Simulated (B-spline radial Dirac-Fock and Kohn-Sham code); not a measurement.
# Photoemission from Mt at 3560 eV, detector at θ = 90°, φ = 0°

System: the free meitnerium atom, [Rn] 5f14 6d7 7s2 (predicted ground configuration). Method: Dirac-Hartree-Slater photoionisation with a Latter tail; cross sections with all multipoles, angular parameters from the dipole term and its interference with E2. Computed with a radial finite-basis atomic code. Thresholds are orbital energies of the model. For linearly polarised light dσ/dΩ = σ/(4π) [1 + β P₂(cos θ) + (δ + γ cos²θ) sin θ cos φ], with θ from the polarisation vector and φ the angle between the beam and the projection of the electron momentum on the plane normal to the polarisation. The dipole factor is 1 + βP₂ and the non-dipole term is the rest of the bracket. Open shells are filled statistically over j.

```tsv
subshell	threshold (eV)	σ (kb)	β	γ	δ	dipole factor	non-dipole term	dσ/dΩ (kb/sr)
4s	2698.6	7.98	0.85	1.33	0.014	0.577	+0.014	0.375
4p1/2	2476.1	7.49	0.82	1.27	0.059	0.588	+0.059	0.386
4p3/2	1836.9	41.3	1.05	0.41	0.016	0.477	+0.016	1.62
4d3/2	1484.9	57.3	0.93	-0.02	0.011	0.533	+0.011	2.48
4d5/2	1378.0	81.4	1.26	-0.06	0.010	0.372	+0.010	2.48
4f5/2	913.9	63.1	1.06	0.25	0.104	0.469	+0.104	2.88
4f7/2	882.6	77.7	1.06	0.28	0.106	0.470	+0.106	3.55
5s	682.0	3.39	1.13	0.98	0.001	0.435	+0.001	0.117
5p1/2	583.2	3.15	1.42	0.87	-0.046	0.289	-0.046	0.0610
5p3/2	403.6	12.4	1.32	0.21	-0.013	0.339	-0.013	0.323
5d3/2	258.0	13.7	1.20	-0.04	0.012	0.401	+0.012	0.452
5d5/2	231.9	19.0	1.42	-0.03	0.012	0.288	+0.012	0.453
5f5/2	61.68	9.70	1.15	0.36	0.098	0.423	+0.098	0.402
5f7/2	56.46	11.8	1.13	0.39	0.099	0.434	+0.099	0.499
6s	118.2	0.861	1.20	0.91	-0.002	0.402	-0.002	0.0274
6p1/2	83.85	0.732	1.50	0.73	-0.045	0.249	-0.045	0.0119
6p3/2	48.62	2.31	1.37	0.18	-0.015	0.316	-0.015	0.0554
6d3/2	10.58	0.979	1.24	-0.04	0.014	0.381	+0.014	0.0307
6d5/2	8.06	1.21	1.45	-0.02	0.012	0.276	+0.012	0.0277
7s	10.31	0.100	1.21	0.90	-0.003	0.397	-0.003	0.00314
```
